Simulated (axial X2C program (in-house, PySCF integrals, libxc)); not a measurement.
Working with the constants of AtCl

A bond curve at the CCSD(T) level, with spin–orbit coupling, was computed with an axial X2C code built on PySCF integrals (basis At dyall-cv3z [12s14p10d5f1g], Cl dyall-av3z [9s8p3d2f] (cores contracted in-house)) for the state Ω = 0 (closed shell). Its fit gives Re = 2.5000 Å, ωe = 311.9 cm⁻¹, ωexe = 1.11 cm⁻¹ and αe = 4.052e-04 cm⁻¹; the masses are 209.9871 and 34.9689 u. Two-component means X2C with spin–orbit coupling and atomic mean-field Coulomb and Gaunt terms.

Correlated methods: 14 electrons correlated (number of frozen shells: At 5 s, 4 p, 3 d, 1 f; Cl 2 s, 1 p), 230 virtual spin orbitals or spinors in MP2, 90 natural virtuals in coupled cluster.

Question: Find the reduced mass, Be and the force constant.

Answer: From the CCSD(T) values: μ = 29.9769 u. Be = 16.8576/(μ Re²) = 0.08998 cm⁻¹. k = 5.8918×10⁻⁷ μ ωe² = 1.72 mdyn/Å.

Question: Give B0, the J = 1←0 line in GHz and the most populated J at 300 K (kT = 208.5 cm⁻¹).

Answer: B0 = Be − αe/2 = 0.08977 cm⁻¹; 2B0 = 5.383 GHz; J(max) ≈ √(kT/2B0) − 1/2 = 33.6, so J = 34.

Question: Where do the fundamental and the first overtone lie?

Answer: ν(1←0) = ωe − 2ωexe = 309.7 cm⁻¹; ν(2←0) = 2ωe − 6ωexe = 617.1 cm⁻¹.

Question: A Morse curve ties αe to the other constants (Pekeris). How well does that hold?

Answer: αe(Morse) = 6Be²/ωe × (√(ωexe/Be) − 1) = 3.913e-04 cm⁻¹; the CCSD(T) curve gives 4.052e-04 cm⁻¹, a ratio of 0.97.

Question: Estimate the centrifugal constant by the Kratzer relation.

Answer: D = 4Be³/ωe² = 3.00e-08 cm⁻¹.

The state is one determinant whose occupation by symmetry is held fixed; it was picked as the lowest of a PBE0 search that is not exhaustive. Coupled cluster ran in a truncated set of natural virtual spinors; the MP2 energy of the rest was added. (T) has no such correction and the atoms are truncated less, which lowers De at CCSD(T) by a hundredth of an eV or more. With the outer-core shells frozen, correlated bond lengths of heavy atoms tend to come out a few hundredths of an ångström too long.

The run behind this (2 atoms in its input) took 63 s (wall time) on one thread of Intel Xeon Platinum 8488C (Sapphire Rapids). The host was shared with other jobs.
